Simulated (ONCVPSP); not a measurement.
**Plane-wave convergence, ONCV potential for Am**

Am, optimised norm-conserving Vanderbilt (ONCV), made with ONCVPSP 4.0.1 (Wu-Cohen, fully relativistic). Core [Xe] 4f14 5d10 5f6, reference 6s2 6p6 6d1 (charge +2). Waves: 6s: rc 1.95 bohr, ncon 4, nbas 8, qcut 5.3 1/bohr, 2 projectors, debl 1.7 Ha; 6p: rc 2.50 bohr, ncon 4, nbas 7, qcut 6.1 1/bohr, 3 projectors, debl 2.2 Ha; 6d: rc 4.00 bohr, ncon 3, nbas 8, qcut 4.2 1/bohr, 3 projectors, debl 2 Ha. Local part: polynomial inside 1.50 bohr (lpopt 5, dvloc0 0 Ha). Core correction: none.

Open shells are filled in proportion to 2j + 1.

In the s channel the program set the typed energies aside and used -2.479, 0.250 Ha.

Problem. For each optimised wave give the share of its norm inside rc, the residual kinetic energy above qcut (Ha) and the cutoffs (Ha) for errors of 10, 1, 0.1 and 0.01 mHa per electron.

Solution.

```csv
wave,norm inside rc,residual KE,10 mHa,1 mHa,0.1 mHa,0.01 mHa
6s,0.901,1.6e-04,9.4,12.0,18.1,45.9
s projector 2,0.058,1.8e-04,8.6,11.9,15.2,49.2
6p j=3/2,0.891,9.6e-08,4.3,10.3,13.0,15.1
p projector 2 j=3/2,0.136,7.8e-07,6.5,11.9,14.7,16.6
p projector 3 j=3/2,0.091,1.3e-05,10.1,14.1,16.7,19.8
6p j=1/2,0.957,5.8e-08,5.2,6.8,10.2,13.7
p projector 2 j=1/2,0.187,1.2e-06,5.2,10.6,14.5,16.7
p projector 3 j=1/2,0.096,2.0e-05,7.5,13.8,16.9,20.8
6d j=5/2,0.898,5.2e-09,3.6,4.9,6.0,6.7
d projector 2 j=5/2,0.158,2.4e-07,4.8,6.2,7.0,7.8
d projector 3 j=5/2,0.134,1.5e-04,6.1,7.4,10.0,24.6
6d j=3/2,0.919,9.6e-09,3.9,5.1,6.2,6.9
d projector 2 j=3/2,0.161,5.1e-07,5.0,6.4,7.2,8.1
d projector 3 j=3/2,0.136,2.0e-04,6.4,7.6,11.0,25.8
```

The occupied waves need 12 Ha and 18 Ha for 1 and 0.1 mHa. Note: no bound ghost flagged; GHOST(+) flagged for s at 8.0 eV, d5/2 at 179.8 eV, p3/2 at 185.9 eV, d3/2 at 217.9 eV, p1/2 at 222.5 eV.

Cost: the ONCVPSP run behind this needed 16 s (wall time) on one thread (processor not recorded).
